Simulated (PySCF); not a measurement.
Ga(Cl)3(NH3) cation (Cl₃GaH₃N), SMILES N.[Cl][Ga]([Cl])[Cl] (of its parts, which are bonded in the computed structure), charge +1, multiplicity 2. Atoms are numbered in the order given.

```xyz
8

Ga     0.2630    -0.1065     0.0000
Cl     2.1678     0.7587     0.0000
Cl    -1.4405     0.3738     1.3715
Cl    -1.4405     0.3738    -1.3715
N      0.3899    -2.1162     0.0000
H     -0.0622    -2.5312    -0.8231
H     -0.0622    -2.5312     0.8231
H      1.3679    -2.4289     0.0000
```
Charge +1, spin multiplicity 2.

The structure is a stationary point at PBE0-D3(BJ)/def2-SVP. The multiplicity is an assumed one; no other spin state was optimised. The isomer is the one that the SMILES or the coordinates give; other isomers of the formula were not compared.

All values below come from PBE/def2-TZVP (PySCF).

```
Quantity                                                           Result
------------------------------------------------  -----------------------
total energy                                          -3361.00633 hartree
point group                                                            Cs
α spin, highest occupied and lowest empty level       -12.37 and -7.08 eV
β spin, highest occupied and lowest empty level      -12.36 and -11.66 eV
dipole moment about the centre of nuclear charge                1.365 e·Å
mean static polarisability                          74.9 bohr³ (11.10 Å³)
polarisability, principal values                   61.6, 80.2, 82.9 bohr³
⟨S²⟩                                              0.752 (pure state 0.75)
```
